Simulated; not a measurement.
The numbers below are computed, except where a source is named.
Sc16+, 5 electrons, occupied as [He] 2s2 2p1. Code: a radial shooting solver on a logarithmic mesh with Libxc functionals. Model: non-relativistic Kohn-Sham, PBEsol, spin-unpolarised, spherical densities, point nucleus.

Local quantities along the radius. ELF = 1/(1 + alpha^2) is the electron localisation function; alpha = (tau - tau_W)/tau_unif compares the Pauli kinetic energy density with that of the uniform gas.

```
   r/bohr * ELF (the largest magnitude, 1, reaches the edge; | marks zero)
 0.003179 |                                                      *
 0.003852 |                                                      *
 0.004705 |                                                      *
 0.005701 |                                                      *
 0.006908 |                                                      *
  0.00837 |                                                      *
  0.01014 |                                                      *
  0.01239 |                                                      *
  0.01501 |                                                      *
  0.01819 |                                                      *
  0.02204 |                                                      *
   0.0267 |                                                      *
  0.03261 |                                                      *
  0.03951 |                                                      *
  0.04788 |                                                      *
  0.05801 |                                                      *
  0.07029 |                                                    *
  0.08585 |                                          *
    0.104 |                  *
    0.126 |     *
   0.1527 |    *
   0.1851 |              *
   0.2242 |                                    *
   0.2739 |                                                *
   0.3318 |                                                  *
   0.4021 |                                                  *
   0.4872 |                                               *
   0.5903 |                                    *
    0.721 |             *
   0.8736 | *
    1.059 *
```

On this mesh the ELF has minima near r = 0.14 bohr, which separate the shells, and maxima near 0.37 (0.93).

Run time: the calculation behind this took 0.05 s (wall time) on one thread (processor not recorded).
